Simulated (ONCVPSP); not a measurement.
# What one change does to a pseudopotential (neptunium, ONCV)

```
Element                 : Np
Generator               : ONCVPSP 4.0.1
Type                    : optimised norm-conserving Vanderbilt (ONCV)
Functional              : PBEsol
Relativity              : scalar-relativistic
Frozen core             : [Rn]
Valence charge          : 7
Reference configuration : 5f4 6d1.5 7s1.5
Partial waves           : 7s: rc 3.50 bohr, ncon 4, nbas 8, qcut 1.8 1/bohr, 2 projectors, debl 1.1 Ha; p scattering state at 0.03 Ha: rc 4.05 bohr, ncon 4, nbas 9, qcut 2.1 1/bohr, 2 projectors, debl 0.8 Ha; 6d: rc 4.00 bohr, ncon 4, nbas 9, qcut 3.1 1/bohr, 3 projectors, debl 3.6 Ha; 5f: rc 1.85 bohr, ncon 3, nbas 7, qcut 10.4 1/bohr, 2 projectors, debl 0.9 Ha
Local potential         : polynomial inside 1.30 bohr (lpopt 5, dvloc0 0 Ha)
Core correction         : none
```

In the p channel the program set the typed energies aside and used 0.050, 0.850 Ha.

Change: f: qcut 14.6.

Cutoffs: the cutoffs (Ha) at which the residual kinetic energy of the hardest occupied pseudo-wave falls to 1 and 0.1 mHa per electron; they do not see the model core or the augmentation charge, which bear on the density cutoff. Errors are all-electron minus pseudo energies relative to the spin-unpolarised reference configuration.

How do hardness, ghosts and transferability respond?

The potential gets harder (38 Ha and 43 Ha → 44 Ha and 50 Ha); both files keep a bound ghost (p, s); the errors of the 3 common tests hardly move. The waves are optimised to have the least kinetic energy above qcut, so the cutoff follows it (qcut²/2 in Ha).

```csv
quantity,base,changed
"cutoff, loose",38 Ha,44 Ha
"cutoff, tight",43 Ha,50 Ha
loose cutoff by channel,"s 1.9 Ha, d 3.6 Ha, f 38 Ha","s 1.9 Ha, d 3.6 Ha, f 44 Ha"
bound ghosts,"s, p","s, p"
GHOST(+) flags under 300 eV,"p at 20.6 eV, d at 53.7 eV, d at 197.2 eV","p at 20.6 eV, d at 53.7 eV, d at 197.2 eV"
tests with a reliable result,3 of 4,3 of 4
"error for 5f4 6d1 7s2, meV [ΔE -1.04 eV]",+6.1,+6.1
"error for 5f4 6d1 7s1, meV [ΔE 5.81 eV]",-19,-20
"error for 5f4 6d1 7s0, meV [ΔE 18.05 eV]",-56,-56
s: phases at 3.55 bohr within 0.05 rad from the reference energy up to (Ha; the scan ends near 5),1.5,1.5
p: phases at 4.12 bohr within 0.05 rad from the reference energy up to (Ha; the scan ends near 5),1.3,1.3
d: phases at 4.07 bohr within 0.05 rad from the reference energy up to (Ha; the scan ends near 5),0.1,0.1
f: phases at 1.88 bohr within 0.05 rad from the reference energy up to (Ha; the scan ends near 5),to the end of the scan,to the end of the scan
```

 A true bound ghost makes a file unfit for plane-wave use even where its test errors are small: the radial tests pick states by their node count and pass the ghost by.

The phases are scanned on a grid, which can step over a narrow ghost, so a range of agreement may be shorter than given.

Time and hardware: two timed runs behind this needed 8.9 s of wall time each, on one thread (processor not recorded).
